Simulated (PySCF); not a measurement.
## Gas-phase deprotonation enthalpies (298 K, kJ/mol) at the best site tried

These are calculated values, M06-2X/ma-def2-SVP in PySCF (grid level 3) at geometries from GFN2-xTB. Enthalpies at 298.15 K use unscaled GFN2-xTB harmonic frequencies.

```tsv
molecule	value	site or products
CC[C@@H](C)[P@@](C)(=O)O (C5H13O2P)	1420	CCC(C)P(C)(=O)[O-]
CC(=O)N[C@@]12CCC[C@@H]1C2 (C8H13NO)	1511	CC(=O)[N-]C12CCCC1C2
C[SiH](C)P(C)CCP (C5H16P2Si)	1529	C[SiH](C)P(C)CC[PH-]
C#CCP(N)C1CC1 (C6H10NP)	1531	C#C[CH-]P(N)C1CC1, site undecided
CP1C=C([SiH3])CC1 (C5H11PSi)	1544	CP1C=C([SiH2-])CC1
```

Gas phase, one low conformer a species, no spin-orbit coupling; the best conformer of a species may have been missed, which can turn small differences round.

ma-def2-SVP is a small basis, whose errors can reach tens of kJ/mol.

Time and hardware: 5 timed runs behind this (inputs of 18 to 24 atoms) took 3.4 to 14 min of wall time each (median 5.6 min), on one thread of various Arm Neoverse and Intel Xeon processors. The hosts were shared with other jobs, which can slow a run.
